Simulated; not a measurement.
Values are calculated unless marked as measured or tabulated.
Species: F3+. Configuration: [He] 2s1.75 2p2 3s0.25 (fractional occupations, a model configuration). Code: a radial shooting solver on a logarithmic mesh with Libxc functionals. Model: non-relativistic Kohn-Sham, r2SCAN, spin-polarised, spherical densities, point nucleus; open shells are filled with parallel spins first; meta-GGA in the generalised Kohn-Sham scheme.

Unscreened Slater integrals over Kohn-Sham orbitals (eV). They are taken over the spin-up orbitals. Empty in this configuration: 3p.

| integral | value |
|---|---|
| F0(3s,3s) | 9.7306 |
| F0(3s,2p) | 12.681 |
| G1(3s,2p) | 1.0704 |
| F0(3s,2s) | 12.581 |
| G0(3s,2s) | 0.84414 |
| F0(3s,1s) | 14.093 |
| G0(3s,1s) | 0.47448 |
| F0(3s,3p) | 9.4925 |
| G1(3s,3p) | 6.4364 |
| F0(2p,2p) | 30.782 |
| F2(2p,2p) | 14.430 |
| F0(2p,2s) | 29.499 |
| G1(2p,2s) | 17.777 |
| F0(2p,1s) | 42.709 |
| G1(2p,1s) | 5.7704 |
| F0(2p,3p) | 12.335 |
| F2(2p,3p) | 2.5835 |
| G0(2p,3p) | 1.0293 |
| G2(2p,3p) | 1.0681 |
| F0(2s,2s) | 28.657 |
| F0(2s,1s) | 40.275 |
| G0(2s,1s) | 3.4131 |
| F0(2s,3p) | 12.187 |
| G1(2s,3p) | 0.82446 |
| F0(1s,1s) | 145.39 |
| F0(1s,3p) | 13.824 |
| G1(1s,3p) | 0.83101 |
| F0(3p,3p) | 9.2792 |
| F2(3p,3p) | 4.8211 |

Derived for the open shells (J is the average intra-shell exchange parameter used in DFT+U). 2p: J = F2/5 = 2.886 eV; in LS coupling 1D lies 6 F2/25 = 3.463 eV above 3P.

The run behind this took 0.1 s of wall time on one thread (processor not recorded).
